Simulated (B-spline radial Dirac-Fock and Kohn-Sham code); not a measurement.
**Core and valence levels of Lr⁴⁶⁺**

System: the Lr⁴⁶⁺ ion, 1s2 2s2 2p6 3s2 3p6 3d10 4s2 4p6 4d10 4f11; nuclear rms radius 5.9465 fm (A = 266).

Model: multi-electron Dirac-Fock with separately optimised hole states, Breit and Lamb-shift corrections added in first order. Program: a radial atomic solver. Correlation and solid-state effects are left out. Energies are counted from the vacuum level.

All terms are in eV, carry their sign (relaxation lowers the binding energy) and add up to the binding energy; ⟨r⟩ is the mean radius of the orbital in the initial state.

| subshell | −ε (Koopmans) | relaxation | Gaunt | retardation | self-energy | vacuum polarisation | binding energy | ⟨r⟩ (bohr) |
| --- | --- | --- | --- | --- | --- | --- | --- | --- |
| K (1s) | 156102.2 | -91.34 | -794.92 | 77.24 | -550.84 | 164.88 | 154907.2 | 0.011 |
| L1 (2s) | 32224.5 | -45.37 | -104.50 | 8.61 | -98.23 | 29.03 | 32014.0 | 0.047 |
| L2 (2p1/2) | 31251.2 | -52.00 | -173.59 | 14.64 | -15.23 | 5.26 | 31030.3 | 0.037 |
| L3 (2p3/2) | 24408.5 | -43.41 | -102.64 | 26.11 | -9.29 | -0.75 | 24278.5 | 0.049 |
| M1 (3s) | 9864.0 | -18.58 | -23.02 | 2.09 | -23.29 | 7.00 | 9808.2 | 0.123 |
| M2 (3p1/2) | 9417.7 | -20.29 | -36.91 | 2.53 | -4.35 | 1.44 | 9360.2 | 0.115 |
| M3 (3p3/2) | 7770.0 | -16.28 | -21.61 | 5.70 | -2.73 | -0.22 | 7734.8 | 0.135 |
| M4 (3d3/2) | 7089.4 | -19.79 | -16.84 | 1.80 | 1.14 | -0.25 | 7055.5 | 0.116 |
| M5 (3d5/2) | 6781.8 | -18.52 | -12.29 | 1.95 | 0.40 | -0.23 | 6753.1 | 0.122 |
| N1 (4s) | 3956.9 | -3.89 | -6.83 | 0.69 | -6.84 | 2.07 | 3942.1 | 0.260 |
| N2 (4p1/2) | 3747.1 | -4.16 | -10.52 | 0.77 | -1.25 | 0.43 | 3732.4 | 0.256 |
| N3 (4p3/2) | 3263.4 | -2.94 | -5.96 | 1.69 | -0.81 | -0.07 | 3255.4 | 0.291 |
| N4 (4d3/2) | 2937.1 | -3.37 | -4.23 | 0.48 | 0.29 | -0.07 | 2930.1 | 0.281 |
| N5 (4d5/2) | 2849.7 | -3.00 | -3.01 | 0.54 | 0.09 | -0.06 | 2844.3 | 0.291 |
| N6,7 (4f) | 2424.3 | -3.78 | -1.12 | 0.13 | 0.24 | -0.05 | 2419.8 | 0.272 |

For the deepest level, K (1s), the Breit terms make up -0.463 % of the binding energy, QED -0.249 % and orbital relaxation -0.059 %.

Spin-orbit splittings: 2p 6751.8 eV, 3p 1625.4 eV, 3d 302.4 eV, 4p 477.0 eV, 4d 85.89 eV.

Going to the tabulated ground configuration of the next ion removes an electron from N6,7 (4f), computed at 2419.8 eV. NIST lists 2290 ± 110 eV as the ionisation energy of this species (theoretical), -129.77 eV from the computed value. Where a p, d or f shell is open in either ion the computed value averages over both j values and all terms, while the table refers to the lowest levels; that difference holds spin-orbit splitting (largest in heavy or highly charged ions), term energies where several electrons share open shells, and correlation, and it can reach 10 % or more.
